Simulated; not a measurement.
Reaction (ligand exchange at the Si–C bond): `C[SiH2][AlH][OH]` + H₂Se → `[OH][AlH][SiH2][SeH]` + CH₄

Computed with an electronic-structure code on PBE0-D4/def2-TZVP structures; ΔE is electronic, products minus reactants. CBS: MP2 limit from def2 TZ/QZ plus the TZ coupled-cluster correction, frozen cores. This one scheme is used for every species. DFT in def2-TZVPP. B3LYP here is the variant with VWN-RPA as its local correlation; programs differ in this. HSE06 is defined as in plane-wave codes. For Se outer-core shells are correlated without core-valence functions, which leaves a few kJ/mol of doubt a bond. Scalar relativity is left out up to krypton. Each species was taken in one conformer, which may not be the lowest.

`C[SiH2][AlH][OH]`:

```xyz
11

C     1.486   -0.962    0.417
Si    0.767    0.382   -0.686
Al   -1.605    0.825   -0.269
O    -2.292   -0.058    1.014
H     0.962   -1.907    0.264
H     1.382   -0.691    1.470
H     2.546   -1.117    0.204
H     1.541    1.648   -0.502
H     0.955    0.007   -2.122
H    -2.535    1.842   -1.066
H    -3.207    0.030    1.277
```

H₂Se:

Cartesian coordinates in Å:
```
Se -0.518 -0.228 0.385
H 0.944 -0.285 0.492
H -0.426 0.513 -0.878
```

`[OH][AlH][SiH2][SeH]`:

Cartesian coordinates in Å:
```
O 1.348 1.355 0.538
Al 0.374 0.144 1.226
Si -1.011 -0.941 -0.467
Se -0.359 -0.080 -2.490
H 1.963 1.897 1.031
H 0.453 -0.142 2.785
H -2.470 -0.705 -0.263
H -0.842 -2.421 -0.504
H 0.543 0.892 -1.856
```

CH₄:

Cartesian coordinates in Å:
```
C 0.000 0.000 0.000
H -0.471 0.793 0.580
H -0.451 -0.957 0.260
H 1.066 -0.029 0.223
H -0.144 0.193 -1.063
```

| level | ΔE (kJ/mol) | difference from CCSD(T)/CBS |
| --- | --- | --- |
| LDA (SPW92) | -74.7 | 4.0 |
| PBE-D4 | -78.3 | 0.4 |
| revPBE-D4 | -77.8 | 0.9 |
| BLYP-D4 | -76.3 | 2.4 |
| r2SCAN-D4 | -79.0 | -0.3 |
| B97M-V | -74.7 | 4.0 |
| PBE0-D4 | -79.1 | -0.4 |
| B3LYP-D4 | -77.2 | 1.5 |
| r2SCANh-D4 | -79.4 | -0.7 |
| r2SCAN0-D4 | -79.9 | -1.2 |
| HSE06-D4 | -79.3 | -0.6 |
| BHLYP-D4 | -80.0 | -1.3 |
| CAM-B3LYP-D4 | -72.7 | 6.0 |
| ωB97M-V | -74.7 | 4.0 |
| B2PLYP | -75.4 | 3.3 |
| PBE-QIDH | -79.0 | -0.3 |
| PBE | -75.8 | 2.9 |
| revPBE | -74.5 | 4.2 |
| BLYP | -71.2 | 7.5 |
| r2SCAN | -78.7 | 0.0 |
| PBE0 | -76.8 | 1.9 |
| B3LYP | -72.7 | 6.0 |
| r2SCANh | -79.0 | -0.3 |
| r2SCAN0 | -79.3 | -0.6 |
| HSE06 | -77.1 | 1.6 |
| BHLYP | -74.1 | 4.6 |
| LC-ωPBE | -72.0 | 6.7 |
| RPA@PBE/def2-TZVPP | -69.0 | 9.7 |
| MP2/def2-SVP | -75.2 | 3.5 |
| CCSD/def2-SVP | -69.1 | 9.6 |
| CCSD(T)/def2-SVP | -69.8 | 8.9 |
| HF/def2-TZVPP | -73.3 | 5.4 |
| MP2/def2-TZVPP | -79.9 | -1.2 |
| CCSD/def2-TZVPP | -72.4 | 6.3 |
| CCSD(T)/def2-TZVPP | -73.8 | 4.9 |
| HF/def2-QZVPP | -72.4 | 6.3 |
| MP2/def2-QZVPP | -82.4 | -3.7 |
| HF/CBS(def2) | -72.3 | 6.4 |
| MP2/CBS(def2) | -84.7 | -6.0 |
| CCSD/CBS(def2) | -77.2 | 1.5 |
| CCSD(T)/CBS | -78.7 | 0 |

Largest T1 diagnostic among the species: 0.012.

At CCSD(T), def2-SVP lies +8.9 kJ/mol from the extrapolated value and def2-TZVPP +4.9 kJ/mol. The D4 term adds −4.5 kJ/mol with B3LYP and −2.3 kJ/mol with PBE0; it sums over pairs of atoms, weighted by their polarisabilities, and B3LYP, whose exchange is more repulsive, gets the larger term. Leaving LDA and LC-ωPBE aside and taking each functional with its dispersion term where it has one, the values spread over 7.3 kJ/mol, from BHLYP-D4 to CAM-B3LYP-D4.

CCSD(T)/CBS has its own doubt, a few kJ/mol and more with outer-core shells, so smaller differences from it don't rank the levels.

Wall times of runs on species here (3 to 11 atoms): revPBE-D4/def2-TZVPP single point (4 runs), 0.25 to 2.2 s each; BHLYP-D4/def2-TZVPP single point (4 runs), 0.25 to 3.4 s each; r2SCAN-D4/def2-TZVPP single point (4 runs), 0.6 to 5.5 s each; LC-wPBE/def2-TZVPP single point (3 runs), 0.72 to 3.2 s each; wB97M-V/def2-TZVPP single point (4 runs), 0.9 to 12 s each; PBE0-D4/def2-TZVP vibrational analysis (4 runs), 1.7 s to 2.4 min each. They ran on 2 to 4 threads of various AMD EPYC, Arm Neoverse and Intel Xeon processors (where recorded). Some hosts were shared with other jobs. The program was a development build.
